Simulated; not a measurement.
Reactions of C₂H₅ClO₂Si, SMILES `OC=C(Cl)[SiH2]O`.

Calculated with an electronic-structure code (gas phase, PBE0-D4/def2-TZVP geometries, no zero-point term in ΔE). CBS: MP2 limit from def2 TZ/QZ plus the TZ coupled-cluster correction, frozen cores. This one scheme is used for every species. Double bonds are as drawn, so ΔE can hold a change between cis and trans. Functionals use def2-TZVPP. One conformer a species, not always the lowest.

| reaction | CCSD(T)/CBS(def2) (kJ/mol) |
| --- | --- |
| `O/C=C(\Cl)[SiH2]O` + `NC=O` → `O=CN[SiH2]O` + `O/C=C\Cl` | ? |
| `O/C=C(\Cl)[SiH2]O` + `[NH2][Al]([F])[SiH3]` → `[NH2][Al]([SiH3])[SiH2]O` + `O/C=C(/F)Cl` | 330 |
| `O/C=C(\Cl)[SiH2]O` + `OC=S` → `O[SiH2]OC=S` + `O/C=C\Cl` | -81 |
| `O/C=C(\Cl)[SiH2]O` → `O/C=C(\O)[SiH2]Cl` | 21 |
| `O/C=C(\Cl)[SiH2]O` + `NN[SiH3]` → `O[SiH2]N[SiH3]` + `N/C(Cl)=C\O` | -186 |

Question: Fill in the missing values. (An estimate is asked.)

Answer: the program gave: `O/C=C(\Cl)[SiH2]O` + `NC=O` → `O=CN[SiH2]O` + `O/C=C\Cl`: -54.4 kJ/mol.

Largest T1 diagnostic: 0.018, for `OC=S`.

Wall times of runs on species here: PBE0-D4/def2-TZVP vibrational analysis (9 runs), 7 s to 4 min each. They ran on 2 to 4 threads of various AMD EPYC, Arm Neoverse and Intel Xeon processors (where recorded). Some shared hosts; development build.
